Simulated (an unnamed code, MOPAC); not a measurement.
Molecule: HfO2 (charge 0, singlet). SMILES: [O]=[Hf]=[O]
Geometry: optimised at B3LYP-D3(BJ)/def2-TZVP (unnamed code).

Unscaled harmonic wavenumbers (cm⁻¹) in rising order, each level at its own minimum reached from this structure; the order of modes can differ between levels, and a negative number is imaginary. B3LYP-D3(BJ)/def2-TZVP (unnamed code): 293, 823, 908.

PM7 (MOPAC): 321, 1166, 1184. Zero-point energy 3.8 against 2.9 kcal/mol; where all levels lie over 400 cm⁻¹, the wavenumbers are on average 1.360 times those of B3LYP-D3(BJ)/def2-TZVP.

HF/6-31G* with LANL2DZ past Ar (unnamed code): 290, 933, 1014. Zero-point energy 3.2 against 2.9 kcal/mol; where all levels lie over 400 cm⁻¹, the wavenumbers are on average 1.125 times those of B3LYP-D3(BJ)/def2-TZVP.
